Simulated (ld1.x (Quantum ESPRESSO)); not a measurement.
# Building the TM potential for astatine (PBEsol, fully relativistic).

Input for ld1.x (Quantum ESPRESSO) 7.5:

```
&input
   title='At', zed=85., rel=2, dft='PBESOL', iswitch=3,
   config='[Xe] 4f14 5d10 6s2 6p5', rel_dist='average',
   nld=5, rlderiv=2.20, eminld=-5.0, emaxld=5.0, deld=0.02
 /
 &inputp
   pseudotype=2, tm=.true., lloc=0,
   nlcc=.true., new_core_ps=.true., rcore=0.90,
   file_pseudopw='At.UPF', file_wfcaegen='ae.wfc', file_wfcncgen='nc.wfc', file_beta='beta', file_chi='chi'
 /
3
6P  2  1   5.00   0.00  2.00  2.00  0.0
5D  3  2  10.00   0.00  1.05  1.05  0.0
6S  1  0   2.00   0.00  1.30  1.30  0.0
 &test
   configts(1)='5d10 6s2 6p5'
 /
```

Command:

```bash
ld1.x < At.in > At.out
```

Output (shortened: banner, matrices, multipoles, cross overlaps and the repeated all-electron block are left out):

```
Program LD1 v.7.5
     --------------------------- All-electron run ----------------------------

     At
     dirac relativistic calculation

     atomic number is 85.00
     dft =PBESOL   lsd =0 sic =0 latt =0  beta=0.20 tr2=1.0E-14
     Exchange-correlation= PBESOL
                           (   1   4  10   8   0   0   0)
     mesh =1285 r(mesh) = 100.21809 a.u. xmin = -7.00 dx = 0.01250
     1 Ry =  13.60569312 eV, c = 137.03599908

     n l j   nl                  e(Ry)          e(Ha)          e(eV)
     Spin orbit split results
     1 0 0.5 1S 1( 2.00)     -7035.7478     -3517.8739    -95726.2254
     2 0 0.5 2S 1( 2.00)     -1274.2762      -637.1381    -17337.4104
     2 1 0.5 2P 1( 2.00)     -1225.2842      -612.6421    -16670.8403
     2 1 1.5 2P 1( 4.00)     -1034.2328      -517.1164    -14071.4545
     3 0 0.5 3S 1( 2.00)      -310.8274      -155.4137     -4229.0218
     3 1 0.5 3P 1( 2.00)      -288.6793      -144.3396     -3927.6816
     3 1 1.5 3P 1( 4.00)      -245.6128      -122.8064     -3341.7319
     4 0 0.5 4S 1( 2.00)       -73.1607       -36.5803      -995.4016
     4 1 0.5 4P 1( 2.00)       -63.4545       -31.7273      -863.3427
     4 1 1.5 4P 1( 4.00)       -52.6923       -26.3461      -716.9148
     3 2 1.5 3D 1( 4.00)      -209.6284      -104.8142     -2852.1397
     3 2 2.5 3D 1( 6.00)      -200.5730      -100.2865     -2728.9347
     5 0 0.5 5S 1( 2.00)       -13.6498        -6.8249      -185.7143
     5 1 0.5 5P 1( 2.00)       -10.1815        -5.0908      -138.5267
     5 1 1.5 5P 1( 4.00)        -7.9832        -3.9916      -108.6170
     4 2 1.5 4D 1( 4.00)       -36.9827       -18.4913      -503.1748
     4 2 2.5 4D 1( 6.00)       -34.9764       -17.4882      -475.8786
     4 3 2.5 4F 1( 6.00)       -14.4978        -7.2489      -197.2522
     4 3 3.5 4F 1( 8.00)       -14.0204        -7.0102      -190.7578
     5 2 1.5 5D 1( 4.00)        -3.0635        -1.5318       -41.6814
     5 2 2.5 5D 1( 6.00)        -2.7754        -1.3877       -37.7611
     6 0 0.5 6S 1( 2.00)        -1.4182        -0.7091       -19.2953
     6 1 0.5 6P 1( 1.67)        -0.6539        -0.3270        -8.8972
     6 1 1.5 6P 1( 3.33)        -0.4344        -0.2172        -5.9097
     Averaged results
     1 0     1S 1( 2.00)     -7035.7478     -3517.8739    -95726.2254
     2 0     2S 1( 2.00)     -1274.2762      -637.1381    -17337.4104
     2 1     2P 1( 6.00)     -1097.9166      -548.9583    -14937.9165
     3 0     3S 1( 2.00)      -310.8274      -155.4137     -4229.0218
     3 1     3P 1( 6.00)      -259.9683      -129.9841     -3537.0485
     4 0     4S 1( 2.00)       -73.1607       -36.5803      -995.4016
     4 1     4P 1( 6.00)       -56.2797       -28.1398      -765.7241
     3 2     3D 1(10.00)      -204.1952      -102.0976     -2778.2167
     5 0     5S 1( 2.00)       -13.6498        -6.8249      -185.7143
     5 1     5P 1( 6.00)        -8.7160        -4.3580      -118.5869
     4 2     4D 1(10.00)       -35.7789       -17.8895      -486.7971
     4 3     4F 1(14.00)       -14.2250        -7.1125      -193.5411
     5 2     5D 1(10.00)        -2.8906        -1.4453       -39.3293
     6 0     6S 1( 2.00)        -1.4182        -0.7091       -19.2953
     6 1     6P 1( 5.00)        -0.5075        -0.2538        -6.9055

     final scf error:  9.9E-15 reached in  28 iterations

     Etot =  -45843.334644 Ry,  -22921.667322 Ha, -623730.342899 eV

     Ekin =   54143.854583 Ry,   27071.927292 Ha,  736664.669956 eV
     Encl = -116685.501866 Ry,  -58342.750933 Ha,-1587587.130286 eV
     Eh   =   17517.676583 Ry,    8758.838291 Ha,  238340.131810 eV
     Exc  =    -819.363944 Ry,    -409.681972 Ha,  -11148.014379 eV

     normalization and overlap integrals

     s(1S/1S) =  1.000000  <r> =   0.0153  <r2> =    0.0003  r(max) =   0.0093
     s(2S/2S) =  1.000000  <r> =   0.0636  <r2> =    0.0049  r(max) =   0.0541
     s(2P/2P) =  1.000000  <r> =   0.0520  <r2> =    0.0034  r(max) =   0.0400
     s(2P/2P) =  1.000000  <r> =   0.0613  <r2> =    0.0046  r(max) =   0.0477
     s(3S/3S) =  1.000000  <r> =   0.1653  <r2> =    0.0314  r(max) =   0.1526
     s(3P/3P) =  1.000000  <r> =   0.1560  <r2> =    0.0284  r(max) =   0.1433
     s(3P/3P) =  1.000000  <r> =   0.1729  <r2> =    0.0347  r(max) =   0.1584
     s(4S/4S) =  1.000000  <r> =   0.3631  <r2> =    0.1490  r(max) =   0.3438
     s(4P/4P) =  1.000000  <r> =   0.3633  <r2> =    0.1503  r(max) =   0.3395
     s(4P/4P) =  1.000000  <r> =   0.3984  <r2> =    0.1804  r(max) =   0.3753
     s(3D/3D) =  1.000000  <r> =   0.1498  <r2> =    0.0263  r(max) =   0.1234
     s(3D/3D) =  1.000000  <r> =   0.1549  <r2> =    0.0280  r(max) =   0.1281
     s(5S/5S) =  1.000000  <r> =   0.7891  <r2> =    0.6971  r(max) =   0.7370
     s(5P/5P) =  1.000000  <r> =   0.8346  <r2> =    0.7840  r(max) =   0.7652
     s(5P/5P) =  1.000000  <r> =   0.9207  <r2> =    0.9542  r(max) =   0.8456
     s(4D/4D) =  1.000000  <r> =   0.4001  <r2> =    0.1848  r(max) =   0.3614
     s(4D/4D) =  1.000000  <r> =   0.4111  <r2> =    0.1949  r(max) =   0.3706
     s(4F/4F) =  1.000000  <r> =   0.4150  <r2> =    0.2045  r(max) =   0.3270
     s(4F/4F) =  1.000000  <r> =   0.4209  <r2> =    0.2103  r(max) =   0.3312
     s(5D/5D) =  1.000000  <r> =   1.1031  <r2> =    1.3974  r(max) =   0.9463
     s(5D/5D) =  1.000000  <r> =   1.1406  <r2> =    1.4956  r(max) =   0.9825
     s(6S/6S) =  1.000000  <r> =   1.9564  <r2> =    4.3169  r(max) =   1.7243
     s(6P/6P) =  1.000000  <r> =   2.3707  <r2> =    6.4397  r(max) =   1.9785
     s(6P/6P) =  1.000000  <r> =   2.7495  <r2> =    8.7097  r(max) =   2.2702

     ------------------------ End of All-electron run ------------------------

     --------------------- Generating NC pseudopotential ---------------------

      Generating local pot.: lloc=0, matching radius rcloc =   1.3000

      Computing core charge for nlcc:

       r > 0.90 : true rho core
      Core charge pseudized with two Bessel functions
      Integrated core pseudo-charge :  19.23

     Fully relativistic calculation: |psi|^2

     Wfc 6P LC norm =  0.99990010 SC norm =  0.00009945 missing  0.00000045

     Wfc 6P LC norm =  0.99992706 SC norm =  0.00006536 missing  0.00000758

     Wfc 5D LC norm =  0.99955845 SC norm =  0.00044147 missing  0.00000008

     Wfc 5D LC norm =  0.99958465 SC norm =  0.00041450 missing  0.00000084

      Wfc   6P  rcut= 1.979  Using Troullier-Martins method

      Wfc   6P  rcut= 1.979  Using Troullier-Martins method

      Wfc   5D  rcut= 1.059  Using Troullier-Martins method

      Wfc   5D  rcut= 1.059  Using Troullier-Martins method

     ------------------- End of pseudopotential generation -------------------

     Computing logarithmic derivative in   2.20035
     Computing logarithmic derivative in   2.20035
     Computing the partial wave expansion
       no projector for channel:   0
     R is outside the sphere for l=    1 j= 0.50
     R is outside the sphere for l=    1 j= 1.50
     R is outside the sphere for l=    2 j= 1.50
     R is outside the sphere for l=    2 j= 2.50

     ---------------------- Testing the pseudopotential ----------------------

     At
     dirac relativistic calculation

     atomic number is 85.00   valence charge is 17.00
     dft =PBESOL   lsd =0 sic =0 latt =0  beta=0.20 tr2=1.0E-14
     mesh =1285 r(mesh) = 100.21809 xmin = -7.00 dx = 0.01250

     n l  j  nl             e AE (Ry)       e PS (Ry)    De AE-PS (Ry)
     3 2 1.5 5D   1( 4.00)       -3.06353       -3.06333       -0.00020
     3 2 2.5 5D   1( 6.00)       -2.77539       -2.77554        0.00014
     1 0 0.5 6S   1( 2.00)       -1.41818       -1.41814       -0.00004
     2 1 0.5 6P   1( 1.67)       -0.65394       -0.65393       -0.00001
     2 1 1.5 6P   1( 3.33)       -0.43435       -0.43435        0.00000

     eps = 5.7E-15  iter = 16

     Etot =  -45843.334644 Ry,  -22921.667322 Ha, -623730.342899 eV
     Etotps =  -244.561427 Ry,    -122.280713 Ha,   -3327.427725 eV

     Ekin =      97.534983 Ry,      48.767492 Ha,    1327.031049 eV
     Encl =    -241.753928 Ry,    -120.876964 Ha,   -3289.229757 eV
     Ehrt =     162.037279 Ry,      81.018639 Ha,    2204.629488 eV
     Ecxc =     -78.869418 Ry,     -39.434709 Ha,   -1073.073096 eV
     (Ecc =     -51.955714 Ry,     -25.977857 Ha,    -706.893503 eV)
     Epseu=    -183.510343 Ry,     -91.755171 Ha,   -2496.785408 eV

     ---------------------- End of pseudopotential test ----------------------
```

Note: ghost state, extra bound levels that the all-electron valence spectrum of the same l lacks: p1/2 at -1243.5 eV. A true bound ghost makes a file unfit for plane-wave use.

Generation and configuration tests took about 2.2 s on one core of a shared server CPU.

Transferability test of the new file with ld1.x, input:

```
&input
   title='At', zed=85., rel=2, dft='PBESOL', iswitch=2,
   config='[Xe] 4f14 5d10 6s2 6p5', rel_dist='average'
 /
 &test
   file_pseudo='At.UPF', nconf=8,
   configts(1)='5d10 6s2 6p5',
   configts(2)='5d10 6s2 6p4',
   configts(3)='5d10 6s2 6p3',
   configts(4)='5d10 6s2 6p2',
   configts(5)='5d10 6s2 6p1',
   configts(6)='5d9 6s2 6p5',
   configts(7)='5d10 6s2 6p5.3',
   configts(8)='5d10 6s1 6p5'
 /
```

```bash
ld1.x < At.test.in > At.test.out
```

Pseudopotential blocks of its output, shortened (energy terms left out):

```
     ---------------------- Testing the pseudopotential ----------------------

     n l  j  nl             e AE (Ry)       e PS (Ry)    De AE-PS (Ry)
     3 2 1.5 5D   1( 4.00)       -3.06353       -3.06333       -0.00020
     3 2 2.5 5D   1( 6.00)       -2.77539       -2.77554        0.00014
     1 0 0.5 6S   1( 2.00)       -1.41818       -1.41814       -0.00004
     2 1 0.5 6P   1( 1.67)       -0.65394       -0.65393       -0.00001
     2 1 1.5 6P   1( 3.33)       -0.43435       -0.43435        0.00000

     eps = 3.8E-15  iter = 16

     Etot =  -45843.334644 Ry,  -22921.667322 Ha, -623730.342899 eV
     Etotps =  -244.561427 Ry,    -122.280714 Ha,   -3327.427726 eV

     ---------------------- End of pseudopotential test ----------------------

          ---------------------- Testing the pseudopotential ----------------------

     n l  j  nl             e AE (Ry)       e PS (Ry)    De AE-PS (Ry)
     3 2 1.5 5D   1( 4.00)       -3.72496       -3.71943       -0.00553  !
     3 2 2.5 5D   1( 6.00)       -3.43610       -3.43133       -0.00476
     1 0 0.5 6S   1( 2.00)       -2.04361       -2.04195       -0.00167
     2 1 0.5 6P   1( 1.33)       -1.24830       -1.24795       -0.00035
     2 1 1.5 6P   1( 2.67)       -0.99933       -0.99915       -0.00018

     eps = 2.7E-15  iter = 15

     Etot =  -45842.545630 Ry,  -22921.272815 Ha, -623719.607817 eV
     Etotps =  -243.772507 Ry,    -121.886254 Ha,   -3316.693923 eV
     dEtot_ae =       0.789014 Ry
     dEtot_ps =       0.788920 Ry,   Delta E=       0.000094 Ry

     ---------------------- End of pseudopotential test ----------------------

          ---------------------- Testing the pseudopotential ----------------------

     n l  j  nl             e AE (Ry)       e PS (Ry)    De AE-PS (Ry)
     3 2 1.5 5D   1( 4.00)       -4.46910       -4.45523       -0.01388  !
     3 2 2.5 5D   1( 6.00)       -4.17901       -4.16656       -0.01244  !
     1 0 0.5 6S   1( 2.00)       -2.73494       -2.73073       -0.00421
     2 1 0.5 6P   1( 1.00)       -1.90454       -1.90357       -0.00097
     2 1 1.5 6P   1( 2.00)       -1.62445       -1.62400       -0.00046

     eps = 9.3E-15  iter = 14

     Etot =  -45841.149898 Ry,  -22920.574949 Ha, -623700.617922 eV
     Etotps =  -242.377198 Ry,    -121.188599 Ha,   -3297.709773 eV
     dEtot_ae =       2.184746 Ry
     dEtot_ps =       2.184229 Ry,   Delta E=       0.000516 Ry

     ---------------------- End of pseudopotential test ----------------------

          ---------------------- Testing the pseudopotential ----------------------

     n l  j  nl             e AE (Ry)       e PS (Ry)    De AE-PS (Ry)
     3 2 1.5 5D   1( 4.00)       -5.27931       -5.25395       -0.02536  !
     3 2 2.5 5D   1( 6.00)       -4.98744       -4.96443       -0.02302  !
     1 0 0.5 6S   1( 2.00)       -3.47603       -3.46829       -0.00774  !
     2 1 0.5 6P   1( 0.67)       -2.60797       -2.60604       -0.00193
     2 1 1.5 6P   1( 1.33)       -2.29517       -2.29443       -0.00074

     eps = 5.2E-15  iter = 15

     Etot =  -45839.094658 Ry,  -22919.547329 Ha, -623672.654959 eV
     Etotps =  -240.322831 Ry,    -120.161416 Ha,   -3269.758690 eV
     dEtot_ae =       4.239985 Ry
     dEtot_ps =       4.238596 Ry,   Delta E=       0.001389 Ry

     ---------------------- End of pseudopotential test ----------------------

          ---------------------- Testing the pseudopotential ----------------------

     n l  j  nl             e AE (Ry)       e PS (Ry)    De AE-PS (Ry)
     3 2 1.5 5D   1( 4.00)       -6.14547       -6.10525       -0.04022  !
     3 2 2.5 5D   1( 6.00)       -5.85126       -5.81454       -0.03671  !
     1 0 0.5 6S   1( 2.00)       -4.25655       -4.24419       -0.01236  !
     2 1 0.5 6P   1( 0.33)       -3.34880       -3.34552       -0.00328
     2 1 1.5 6P   1( 0.67)       -3.00167       -3.00080       -0.00087

     eps = 7.4E-15  iter = 13

     Etot =  -45836.338924 Ry,  -22918.169462 Ha, -623635.161279 eV
     Etotps =  -237.568511 Ry,    -118.784256 Ha,   -3232.284258 eV
     dEtot_ae =       6.995720 Ry
     dEtot_ps =       6.992916 Ry,   Delta E=       0.002804 Ry

     ---------------------- End of pseudopotential test ----------------------

          ---------------------- Testing the pseudopotential ----------------------

     n l  j  nl             e AE (Ry)       e PS (Ry)    De AE-PS (Ry)
     3 2 1.5 5D   1( 3.60)       -4.08522       -4.07749       -0.00772  !
     3 2 2.5 5D   1( 5.40)       -3.78543       -3.77854       -0.00689  !
     1 0 0.5 6S   1( 2.00)       -2.20041       -2.19608       -0.00433
     2 1 0.5 6P   1( 1.67)       -1.36246       -1.35437       -0.00810  !
     2 1 1.5 6P   1( 3.33)       -1.08546       -1.07848       -0.00698  !

     eps = 4.6E-15  iter = 18

     Etot =  -45839.947120 Ry,  -22919.973560 Ha, -623684.253291 eV
     Etotps =  -241.175356 Ry,    -120.587678 Ha,   -3281.357882 eV
     dEtot_ae =       3.387524 Ry
     dEtot_ps =       3.386071 Ry,   Delta E=       0.001453 Ry

     ---------------------- End of pseudopotential test ----------------------

          ---------------------- Testing the pseudopotential ----------------------

     n l  j  nl             e AE (Ry)       e PS (Ry)    De AE-PS (Ry)
     3 2 1.5 5D   1( 4.00)       -2.88556       -2.88638        0.00082
     3 2 2.5 5D   1( 6.00)       -2.59755       -2.59864        0.00108
     1 0 0.5 6S   1( 2.00)       -1.24758       -1.24786        0.00028
     2 1 0.5 6P   1( 1.77)       -0.49142       -0.49147        0.00005
     2 1 1.5 6P   1( 3.53)       -0.28022       -0.28025        0.00003

     eps = 2.6E-15  iter = 16

     Etot =  -45843.463155 Ry,  -22921.731577 Ha, -623732.091376 eV
     Etotps =  -244.689947 Ry,    -122.344974 Ha,   -3329.176334 eV
     dEtot_ae =      -0.128511 Ry
     dEtot_ps =      -0.128520 Ry,   Delta E=       0.000010 Ry

     ---------------------- End of pseudopotential test ----------------------

          ---------------------- Testing the pseudopotential ----------------------

     n l  j  nl             e AE (Ry)       e PS (Ry)    De AE-PS (Ry)
     3 2 1.5 5D   1( 4.00)       -3.83992       -3.83925       -0.00067
     3 2 2.5 5D   1( 6.00)       -3.54948       -3.54879       -0.00069
     1 0 0.5 6S   1( 1.00)       -2.11558       -2.11761        0.00203
     2 1 0.5 6P   1( 1.67)       -1.30695       -1.30503       -0.00192
     2 1 1.5 6P   1( 3.33)       -1.04830       -1.04682       -0.00148

     eps = 3.4E-15  iter = 17

     Etot =  -45841.574386 Ry,  -22920.787193 Ha, -623706.393369 eV
     Etotps =  -242.800640 Ry,    -121.400320 Ha,   -3303.470995 eV
     dEtot_ae =       1.760258 Ry
     dEtot_ps =       1.760787 Ry,   Delta E=      -0.000529 Ry

     ---------------------- End of pseudopotential test ----------------------
```
